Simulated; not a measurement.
Coupled-cluster diagnostics for Cu(CO)(OMe) (C₂H₃CuO₂).

Geometry of the singlet (PBE-D4/def2-SVP):

```xyz
8

Cu   -0.278   -1.221   -0.286
C    -1.314   -2.465   -0.985
O    -2.041   -3.224   -1.462
O     0.747    0.023    0.408
C     0.719    1.402    0.544
H    -0.166    1.775    1.123
H     0.707    1.946   -0.435
H     1.625    1.763    1.092
```

Correlated methods freeze 13 core orbitals.

Task: Estimate the CCSD(T) correlation energy, the shares of MP2 and (T), T1 and the reference's ⟨S²⟩ for: charge 0, singlet, own geometry in def2-TZVP; and the rough time on 4 threads of Arm Neoverse V2 on a shared host.

Result: 
| state | basis | correlation (eV) | MP2 share (%) | (T) share (%) | T1 | ⟨S²⟩ (pure) | wall time |
| --- | --- | --- | --- | --- | --- | --- | --- |
| charge 0, singlet, own geometry | def2-TZVP | -34.126 | 100.9 | 4.7 | 0.031 | 0.00 (0.00) | 68 s |
Customary marks for T1 are 0.02 (closed shells), 0.045 (open shells) and about 0.05 (3d metals). T1 exceeds 0.02 in 1 of 1 rows and 0.045 in 0; the higher it lies, the less the single-reference result can be trusted.
